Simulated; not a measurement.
Basis-set extrapolation for C3H8OSi, SMILES `C=COC[SiH3]` (PBE0-D4/def2-TZVP geometry, frozen core). Multiplicity 1, RHF reference.

```json
{"": "HF", "def2-TZVPP": "-482.099567", "def2-QZVPP": "-482.117666"}
{"": "MP2 correlation", "def2-TZVPP": "-0.861004", "def2-QZVPP": "-0.920891"}
{"": "CCSD(T) correlation", "def2-TZVPP": "-0.948672", "def2-QZVPP": "not run"}
```

Energies in hartree. Use E(X) = E(∞) + A·exp(−7.88·√X) for Hartree–Fock and E(X) = E(∞) + B·X^(−2.97) for correlation, with X = 3 and 4, and add CCSD(T) minus MP2 of the smaller set to the MP2 limit.

**Question.** What is the CCSD(T) energy at the basis-set limit?

**Answer.** HF limit: -482.117666 + (-0.018099) × 0.13774 = -482.12016. MP2 limit: -0.920891 + (-0.059887) × 0.74074 = -0.96525. Higher-order term: -0.948672 − (-0.861004) = -0.08767. Total: -483.17308 hartree, 3.40 eV below CCSD(T)/def2-TZVPP.

Wall-clock times of runs on this molecule (13 atoms): PBE0-D4/def2-TZVPP single point, 4.8 s; CCSD(T)/def2-TZVPP single point, 3.5 min. They ran on 4 threads of Arm Neoverse V2. The hosts were shared with other jobs. The program was a development build.
